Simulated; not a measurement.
Reactions of GeH$_{7}$NO$_{3}$Si (`[OH][GeH2][NH][SiH](O)O`).

Gas-phase electronic energies from the program, PBE0-D4/def2-TZVP geometries. CBS: MP2 limit from def2 TZ/QZ plus the TZ coupled-cluster correction, frozen cores. This one scheme is used for every species, atoms too. Functionals use def2-TZVPP. B3LYP here is the variant with VWN-RPA as its local correlation; programs differ in this. No spin–orbit coupling; open shells (•) take unrestricted orbitals. Spin–orbit coupling would lower the free atoms: a little for O, Si; clearly for Ge. Bonds to Ge are less sure, by a few kJ/mol each and by 10 to 20 or more in all where they break to atoms, as the def2 sets lack core-valence functions. Scalar relativity is left out up to krypton. Each species was taken in one conformer, which may not be the lowest.

| reaction | B3LYP-D4 (kJ/mol) | PBE-D4 (kJ/mol) | B2PLYP (kJ/mol) | CCSD(T)/CBS(def2) (kJ/mol) |
| --- | --- | --- | --- | --- |
| `[OH][GeH2][NH][SiH](O)O` + `CO[SiH](C)O` → `C[SiH](O)[O][GeH2][OH]` + `CN[SiH](O)O` | -41 | -37 | -41 | -40 |
| `[OH][GeH2][NH][SiH](O)O` + `C[SiH2]O` → `C[SiH](O)[GeH2][OH]` + `N[SiH](O)O` | 32 | 21 | 36 | 37 |
| `[OH][GeH2][NH][SiH](O)O` → `[NH2][GeH2][OH]` + `O[Si]O` | 224 | 216 | 221 | 234 |
| `[OH][GeH2][NH][SiH](O)O` + `C[SiH](O)O` → `C[SiH](O)O[SiH](O)O` + `[NH2][GeH2][OH]` | -44 | -35 | -44 | -42 |
| `[OH][GeH2][NH][SiH](O)O` + `F[Si](F)(F)[SiH3]` → `[OH][GeH2][SiH3]` + `O[SiH](O)N[Si](F)(F)F` | -66 | -58 | -65 | -64 |
| `[OH][GeH2][NH][SiH](O)O` → Ge• + 7 H• + N• + 3 O• + Si• | 4665 | 4729 | 4632 | 4728 |
| `[OH][GeH2][NH][SiH](O)O` + `SS` → `[OH][GeH2][S]S` + `N[SiH](O)O` | -19 | -26 | -18 | -17 |
| `[OH][GeH2][NH][SiH](O)O` + `CO[SiH](C)O` → `CO[SiH](O)[GeH2][OH]` + `CN[SiH](O)O` | 111 | 103 | 119 | 123 |
| `[OH][GeH2][NH][SiH](O)O` + `O[Si](F)(F)F` → `O[SiH](O)O[Si](F)(F)F` + `[NH2][GeH2][OH]` | -41 | -30 | -41 | -38 |
| `[OH][GeH2][NH][SiH](O)O` + `O[Si](O)(F)F` → `O[SiH](O)O[Si](O)(F)F` + `[NH2][GeH2][OH]` | -46 | -36 | -45 | -43 |

Largest T1 diagnostic: 0.015, for `O[Si]O`.

Wall-clock times of runs on species here (4 to 15 atoms): PBE-D4/def2-TZVPP single point (21 runs), 0.65 to 15 s each on 2 to 4 threads, plus one NVIDIA H100 GPU for 9 of the runs; PBE0-D4/def2-TZVP vibrational analysis (13 runs), 11 s to 4.2 min each on 2 to 4 threads, plus one NVIDIA H100 GPU for 2 of the runs. They ran on various AMD EPYC and Arm Neoverse processors (where recorded). Some hosts and some GPUs were shared, so the times are rough. The program was a development build.
